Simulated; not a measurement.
Problem. The mean radii <r> (bohr) of the occupied orbitals of an atom or ion are listed with their occupations. Calculated with a radial shooting solver on a logarithmic mesh with Libxc functionals: Dirac Kohn-Sham, PBE, spin-unpolarised, spherical densities, finite nucleus; Fermi nuclear charge, rms radius of each element as measured or else 0.836 A^(1/3) + 0.57 fm.

| orbital | occ. | <r> |
|---|---|---|
| 1s1/2 | 2 | 0.01201 |
| 2s1/2 | 2 | 0.04948 |
| 2p1/2 | 2 | 0.03950 |
| 2p3/2 | 4 | 0.05089 |
| 3s1/2 | 2 | 0.1294 |
| 3p1/2 | 2 | 0.1208 |
| 3p3/2 | 4 | 0.1412 |
| 3d3/2 | 4 | 0.1211 |
| 3d5/2 | 6 | 0.1270 |
| 4s1/2 | 2 | 0.2792 |
| 4p1/2 | 2 | 0.2760 |
| 4p3/2 | 4 | 0.3147 |
| 4d3/2 | 4 | 0.3084 |
| 4d5/2 | 6 | 0.3195 |
| 4f5/2 | 6 | 0.3022 |
| 4f7/2 | 8 | 0.3075 |
| 5s1/2 | 2 | 0.5677 |
| 5p1/2 | 2 | 0.5844 |
| 5p3/2 | 4 | 0.6659 |
| 5d3/2 | 4 | 0.7283 |
| 5d5/2 | 6 | 0.7562 |
| 6s1/2 | 2 | 1.257 |
| 6p1/2 | 2 | 1.403 |
| 6p3/2 | 4 | 1.690 |
| 5f5/2 | 6 | 1.100 |
| 5f7/2 | 6 | 1.146 |
| 7s1/2 | 1 | 3.503 |

Name the element and its charge. Open shells, if any, fill j = l - 1/2 first.

Solution. Z = 100, fermium, charge +1: Fm+ in [Rn] 5f12 7s1. The 1s radius gives Z: for a bare nucleus <r> = (2 gamma + 1)/(2Z) with gamma = sqrt(1 - (Z/c)^2), 0.01184 bohr for Z = 100, and screening makes it slightly larger (0.01201 here). The occupations add up to 99, and the charge is Z minus that.

Run time: the run behind this needed 0.26 s of wall time on one thread (processor not recorded).
